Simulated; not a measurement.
`ClB(Br)Br` + `C[CH2][GeH]([F])[Cl]` → `CCB(Cl)Br` + `[F][GeH]([Cl])[Br]`  (redistribution)

Gas-phase electronic energies from the program, PBE0-D4/def2-TZVP geometries. CBS: MP2 limit from def2 TZ/QZ plus the TZ coupled-cluster correction, frozen cores. DFT in def2-TZVPP. B3LYP here is the variant with VWN-RPA as its local correlation; programs differ in this. For Br, Ge outer-core shells are correlated without core-valence functions, which leaves a few kJ/mol of doubt a bond. Scalar relativity is left out up to krypton. Each species was taken in one conformer, which may not be the lowest.

`ClB(Br)Br`:

```xyz
4

Cl   -1.431   -0.390    0.974
B    -0.034   -0.009    0.023
Br    1.667    0.145    0.853
Br   -0.201    0.254   -1.850
```

`C[CH2][GeH]([F])[Cl]`:

Z-matrix (Å, degrees):
```
C
C 1 1.523
H 1 1.093 2 111.8
H 1 1.092 2 110.7 3 -119.7
H 1 1.092 2 111.4 3 120.6
Ge 2 1.937 1 113.2 3 -60.6
H 2 1.094 1 111.6 3 59.8
H 2 1.093 1 111.5 3 179.5
Cl 6 2.146 2 109.6 1 -61.5
F 6 1.736 2 108.1 1 -176.3
H 6 1.534 2 118.6 1 62.6
```

`CCB(Cl)Br`:

Cartesian coordinates in Å:
```
C -0.409 1.207 0.115
C -0.457 -0.286 -0.174
B 0.855 -1.098 0.024
Cl 2.351 -0.366 0.544
Br 0.859 -2.987 -0.314
H -0.125 1.402 1.151
H 0.321 1.712 -0.520
H -1.382 1.672 -0.058
H -1.226 -0.779 0.436
H -0.788 -0.475 -1.205
```

`[F][GeH]([Cl])[Br]`:

```xyz
5

F     0.365    0.481   -1.625
Ge    0.055    0.133    0.032
Cl   -2.053    0.041    0.240
Br    0.976   -1.898    0.466
H     0.658    1.243    0.886
```

```csv
level,ΔE (kJ/mol),difference from CCSD(T)/CBS
PBE-D4,-20.6,-2.5
r2SCAN-D4,-25.6,-7.5
PBE0-D4,-24.9,-6.8
B3LYP-D4,-25.4,-7.3
ωB97X-V,-26.4,-8.3
ωB97M-V,-26.5,-8.4
B2PLYP,-23.6,-5.5
PBE,-21.1,-3.0
r2SCAN,-25.6,-7.5
PBE0,-25.3,-7.2
B3LYP,-26.4,-8.3
HF/def2-TZVPP,-40.5,-22.4
MP2/def2-TZVPP,-16.0,2.1
SCS-MP2/def2-TZVPP,-18.7,-0.6
CCSD/def2-TZVPP,-22.5,-4.4
CCSD(T)/def2-TZVPP,-20.1,-2.0
HF/def2-QZVPP,-41.3,-23.2
MP2/def2-QZVPP,-15.2,2.9
SCS-MP2/def2-QZVPP,-18.2,-0.1
HF/CBS(def2),-41.4,-23.3
MP2/CBS(def2),-14.1,4.0
CCSD/CBS(def2),-20.6,-2.5
CCSD(T)/CBS,-18.1,0
```

Largest T1 diagnostic among the species: 0.010.

In def2-TZVPP, CCSD(T) changes the Hartree–Fock value by +20.4 kJ/mol (the triples alone add +2.5 kJ/mol) and MP2 changes it by +24.5 kJ/mol. From PBE to PBE0 (25 % exact exchange), in def2-TZVPP and without D4, ΔE moves by −4.1 kJ/mol.

CCSD(T)/CBS has its own doubt, a few kJ/mol and more with outer-core shells, so smaller differences from it don't rank the levels.

Wall times of runs on species here (4 to 11 atoms): PBE-D4/def2-TZVPP single point (4 runs), 1.2 to 4.2 s each on 2 to 4 threads; r2SCAN-D4/def2-TZVPP single point (4 runs), 2.9 to 8.1 s each on 2 to 4 threads; B97M-V/def2-TZVPP single point (3 runs), 4.3 to 11 s each on 4 threads; MP2/def2-QZVPP single point (4 runs), 3.7 to 23 s each on 2 to 4 threads, plus one NVIDIA H100 GPU for one of the runs; PBE0-D4/def2-TZVP relaxation (4 runs), 12 to 33 s each on 2 to 4 threads, plus one NVIDIA H100 GPU for one of the runs; PBE0-D4/def2-TZVP vibrational analysis (3 runs), 16 s to 2.9 min each on 4 threads. They ran on AMD EPYC 7R13 or Arm Neoverse V2 (where recorded). Some hosts and some GPUs were shared, so the times are rough. The program was a development build.
